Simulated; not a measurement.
Program: an electronic-structure code. Geometries: PBE0-D4/def2-TZVP. ΔE: electronic, gas phase. CBS: MP2 limit from def2 TZ/QZ plus the TZ coupled-cluster correction, frozen cores. DFT in def2-TZVPP. B3LYP here is the variant with VWN-RPA as its local correlation; programs differ in this. Each species was taken in one conformer, which may not be the lowest.

Reaction (substitution at a C–C bond): `CCC#CCC` + `[NH2][AlH][Cl]` → `C[NH][AlH][Cl]` + `CC#CCC`

`CCC#CCC`:

Cartesian coordinates in Å:
```
C 1.323 0.661 2.280
C 0.210 -0.373 2.130
C -0.284 -0.479 0.766
C -0.677 -0.551 -0.369
C -1.134 -0.617 -1.748
C -0.384 0.344 -2.668
H 0.972 1.652 1.985
H 1.664 0.710 3.316
H 2.175 0.406 1.648
H 0.570 -1.354 2.460
H -0.623 -0.118 2.795
H -2.207 -0.399 -1.782
H -1.022 -1.643 -2.115
H -0.511 1.376 -2.335
H 0.684 0.121 -2.671
H -0.756 0.263 -3.691
```

`[NH2][AlH][Cl]`:

Z-matrix (Å, degrees):
```
N
Al 1 1.756
H 1 1.007 2 125.0
H 1 1.007 2 124.3 3 180.0
Cl 2 2.098 1 117.5 3 0.0
H 2 1.570 1 121.9 3 -180.0
```

`C[NH][AlH][Cl]`:

Cartesian coordinates in Å:
```
C 0.633 1.045 0.412
N 0.302 -0.365 0.383
Al -0.869 -1.220 -0.611
Cl -1.989 -0.091 -1.982
H 0.442 1.493 1.393
H 1.683 1.227 0.158
H 0.023 1.583 -0.317
H 0.847 -0.898 1.046
H -1.073 -2.773 -0.481
```

`CC#CCC`:

Cartesian coordinates in Å:
```
C -1.029 0.671 -2.448
C -0.381 0.527 -1.158
C 0.159 0.413 -0.089
C 0.799 0.248 1.206
C 0.485 -1.096 1.859
H -1.772 1.473 -2.428
H -1.541 -0.251 -2.736
H -0.303 0.907 -3.230
H 1.883 0.356 1.087
H 0.485 1.062 1.868
H -0.589 -1.209 2.015
H 0.821 -1.921 1.227
H 0.984 -1.179 2.827
```

```csv
level,ΔE (kJ/mol)
r2SCAN,39.0
B3LYP,36.4
```

(1) What does CCSD(T)/CBS give? (Best estimate.)

Largest T1 diagnostic among the species: 0.010.

Results:

(1) Computed: +42.2 kJ/mol. The listed levels differ from it by -3.2, -5.8 kJ/mol.

At CCSD(T), def2-SVP lies −9.1 kJ/mol from the extrapolated value and def2-TZVPP −1.4 kJ/mol. From BLYP to BHLYP (50 % exact exchange), in def2-TZVPP and without D4, ΔE moves by +4.0 kJ/mol. Leaving LDA and LC-ωPBE aside and taking each functional with its dispersion term where it has one, the values, not all of them listed here, spread over 7.2 kJ/mol, from BLYP-D4 to PBE-QIDH.

CCSD(T)/CBS has its own doubt, a few kJ/mol and more with outer-core shells, so smaller differences from it don't rank the levels.

Wall-clock times of runs on species here (6 to 16 atoms): BLYP-D4/def2-TZVPP single point (4 runs), 0.95 to 7 s each on 2 to 4 threads, plus one NVIDIA H100 GPU for one of the runs; CCSD(T)/def2-SVP single point (4 runs), 0.5 to 7.5 s each on 2 to 4 threads, plus one NVIDIA H100 GPU for one of the runs; PBE0-D4/def2-TZVP relaxation (4 runs), 14 to 74 s each on 2 to 4 threads, plus one NVIDIA H100 GPU for one of the runs; PBE0-D4/def2-TZVP vibrational analysis (4 runs), 23 s to 4.2 min each on 2 to 4 threads, plus one NVIDIA H100 GPU for one of the runs. They ran on AMD EPYC 7R13 or Intel Xeon Platinum 8488C (where recorded). Some hosts and some GPUs were shared, so the times are rough. The program was a development build.
